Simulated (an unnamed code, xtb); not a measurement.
PBE-D3(BJ) against CCSD(T) for [OH2]+, multiplicity 2. Each level is taken at its own relaxed geometries (xtb for GFN1-xTB; the unnamed code for the rest; where no basis is named, def2-TZVP; correlated levels with the program's default frozen cores; DFT functionals carry a dispersion term only where D3 is named; B3LYP without a tag has the VWN-RPA local term).

The structure compared is the lowest at CCSD(T) among those that both levels reach and that pass the checks made (modes over 15 cm⁻¹, clear bonding, no singlet with degenerate open orbitals and, where defined, T1 under 0.022 for singlets or 0.03 for open shells and <S²> within 0.1 of the pure value). Its geometry at PBE-D3(BJ):

```xyz
3

O      0.0000     0.0000    -0.3949
H      0.8268     0.0000     0.1975
H     -0.8268     0.0000     0.1975
```
Charge +1, spin multiplicity 2.

```
quantity                               GFN1-xTB  B3LYP/6-31G*     HF  PBE-D3(BJ)    MP2  CCSD(T)
-------------------------------------  --------  ------------  -----  ----------  -----  -------
mean O–H bond (Å)                         1.006         1.013  0.983       1.017  1.002        …
highest mode (cm⁻¹)                        3128          3350   3670        3273   3460        …
harmonic zero-point energy (kcal/mol)     10.34         11.62  12.60       11.31  11.88        …
```

Estimate the withheld CCSD(T) values from the levels shown.


- mean O–H bond (Å), CCSD(T): 1.005
- highest mode (cm⁻¹), CCSD(T): 3417
- harmonic zero-point energy (kcal/mol), CCSD(T): 11.77

PBE-D3(BJ) − CCSD(T): mean O–H bond (Å) +0.012; highest mode (cm⁻¹) -144; harmonic zero-point energy (kcal/mol) -0.47.

The ab initio and DFT runs are unrestricted. Only some starts were tried; other isomers or loose complexes may lie lower. Modes are matched by rank, not by symmetry. 

CCSD(T) is a level with limits of its own, so these are differences from it and not errors. Differences are taken before rounding.
Like structures have the same bonds, angles within 12° and torsions within 30°; open shells and d-metal species must also agree within 0.045 Å and 12 % in the top mode, and such a diatomic may not be both longer by over 0.015 Å and stiffer by over 3 % at one level, to screen out the grossest mismatches of electronic state.
GFN1-xTB: This xTB method has no spin polarisation; the multiplicity only sets the occupations.
Bonds are judged by distance (1.2 times the sum of covalent radii, 1.32 for bridging hydrogen, 1.5 where pieces are held stiffly; atoms across a flat four-ring of two O, N, S or halogen bridges, and doubly bridged s-block atoms, are not joined).
